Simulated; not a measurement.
Reactions of `N[SiH](F)BCl`.

Computed with an electronic-structure code on PBE0-D4/def2-TZVP structures; ΔE is electronic, products minus reactants. CCSD(T)/CBS is the MP2 limit (def2-TZVPP, def2-QZVPP) plus CCSD(T) − MP2 in def2-TZVPP, frozen cores. This one scheme is used for every species. Functionals use def2-TZVPP. def2 core potentials past Kr. For Ge, Sb outer-core shells are correlated without core-valence functions, which leaves a few kJ/mol of doubt a bond. Scalar relativity is left out up to krypton. Each species was taken in one conformer, which may not be the lowest.

```csv
reaction,CCSD/CBS(def2) (kcal/mol),B2PLYP (kcal/mol),PBE0-D4 (kcal/mol),PBE-D4 (kcal/mol),CCSD(T)/CBS(def2) (kcal/mol)
`N[SiH](F)BCl` + BH₃ → `B[SiH](F)BCl` + NH₃,20.4,20.7,17.1,15.1,20.0
`N[SiH](F)BCl` → `NBCl` + `F[SiH]`,26.6,24.0,28.7,26.0,27.1
`N[SiH](F)BCl` + `[BH2][GeH2][F]` → `B[SiH](F)BCl` + `[NH2][GeH2][F]`,13.8,13.1,12.2,11.2,13.4
`N[SiH](F)BCl` + `N=CO` → `N[SiH](F)/N=C/O` + `BCl`,-22.4,-23.2,-20.3,-18.5,-22.1
`N[SiH](F)BCl` + `N=C=O` → `O=C=NBCl` + `N[SiH2]F`,-31.9,-34.0,-31.2,-30.1,-31.6
`N[SiH](F)BCl` + H₂ → `B[SiH](N)F` + HCl,17.9,18.8,20.0,21.4,19.4
`N[SiH](F)BCl` + `[SiH3][O][SbH2]` → `[SiH3]BCl` + `N[SiH](F)[O][SbH2]`,-9.9,-9.5,-10.5,-10.4,-10.1
`N[SiH](F)BCl` + ethylmethylamine → `CCN(C)BCl` + `N[SiH2]F`,-42.1,-42.8,-41.0,-40.2,-42.7
`N[SiH](F)BCl` → `N[SiH](Cl)BF`,0.5,-0.1,-1.0,-1.1,0.6
`N[SiH](F)BCl` + NH₃ → `N[SiH](N)F` + `BCl`,-23.8,-24.2,-21.0,-18.9,-23.1
```

Largest T1 diagnostic: 0.018, for `N=C=O`.

Wall times of runs on species here (2 to 15 atoms): PBE-D4/def2-TZVPP single point (24 runs), 0.1 to 20 s each on 2 to 4 threads, plus one NVIDIA H100 GPU for one of the runs; PBE0-D4/def2-TZVP vibrational analysis (21 runs), 0.15 s to 4.6 min each on 2 to 4 threads. They ran on various AMD EPYC, Arm Neoverse and Intel Xeon processors (where recorded). Some hosts and some GPUs were shared with other jobs. The program was a development build.
